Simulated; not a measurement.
Species: Eu IV. Configuration: [Kr] 4d10 4f6 5p6 5d2 (not the ground configuration).

Method: scalar-relativistic Kohn-Sham, PBE, spin-unpolarised, spherical densities, finite nucleus; Fermi nuclear charge, rms radius 5.1115 fm; computed with a radial shooting solver on a logarithmic mesh with Libxc functionals.

Energy parts (Ry):
part                       energy
total                 -21676.2604
kinetic                23219.0607
electron-nucleus      -52665.4445
Hartree                 8251.3017
exchange-correlation    -481.1783

Orbitals (lengths in bohr, moments of r in powers of bohr; <r^-3> diverges for s and p1/2; r(90%) holds 90 % of the orbital's charge):
orbital  occ.  eigenvalue (Ry)  r(90%)      <r^2>  <r^-3>   <1/r>
1s          2        -3557.550  0.0403  0.0006793       -   70.22
2s          2        -586.6505   0.147    0.01068       -   16.27
2p          6        -523.0426   0.137   0.008591   10780   15.23
3s          2        -131.3968   0.366    0.07116       -   5.963
3p          6        -111.5964   0.371    0.07129    2246   5.614
3d         10        -85.11232   0.352    0.06002   303.9   5.328
4s          2        -28.41800   0.812     0.3606       -   2.509
4p          6        -21.89452   0.869     0.4067   498.6   2.309
4d         10        -12.79477   0.976     0.4903   56.41   2.034
5s          0         -5.75781    1.90      1.977       -  0.9992
5p          6         -4.09074    2.19      2.592   76.71  0.8621
4f          6         -2.95134    1.43     0.9099   7.728   1.515
5d          2         -2.03399    3.08      4.864   5.381  0.6220
6p          0         -1.34554    5.06      14.28   14.13  0.3569

The highest occupied level is 5d at -27.674 eV. The configuration is held as typed, so some empty levels lie below it. The electron density at the nucleus is 6.051e+05 e/bohr^3 (large components only).

The calculation behind this needed 0.13 s of wall time on one thread (processor not recorded).
